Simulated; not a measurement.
Valence configurations of the curium ion Cm+ (all share [Rn]). All-electron calculation, scalar-relativistic Kohn-Sham, PBE, spin-polarised, spherical densities, finite nucleus; open shells are filled with parallel spins first (spin-orbit coupling, left out, can overturn this in heavy ions); Fermi nuclear charge, rms radius 5.8153 fm. Program: a radial shooting solver on a logarithmic mesh with Libxc functionals. Energies are relative to 5f7 7s2; eigenvalues in eV for spin up.

valence          E (eV)  moment (Bohr magnetons)    e(5f)    e(6d)   e(7p)    e(7s)
5f8 7s1          -0.387                        7  -10.668        -       -   -9.559
5f7 7s2           0.000                        7  -16.111        -       -  -10.706
5f7 6d1 7s1       0.641                        9  -14.618   -8.522       -  -10.431
5f7 6d2           2.627                        9  -13.313   -7.692       -        -
5f9               2.901                        5   -6.288        -       -        -
5f7 7s1 7p1       3.720                        9  -17.526        -  -7.039  -11.973
5f6 6d1 7s2       8.360                        7  -20.143  -10.500       -  -11.492
5f6 7s2 7p1      12.910                        7  -23.255        -  -7.616  -13.076
5f5 6d2 7s2      19.448                        7  -24.226  -11.805       -  -12.156
5f5 6d1 7s2 7p1  25.070                        7  -27.438  -13.940  -7.881  -13.763

NIST lists [Rn] 5f7 7s2 as the ground configuration; this level of theory puts 5f8 7s1 lower, by 0.387 eV. The energies are those of spherical high-spin densities, not of single terms.

Time and hardware: 10 timed runs behind this took 0.33 to 0.35 s of wall time each (median 0.34 s), on one thread (processor not recorded).
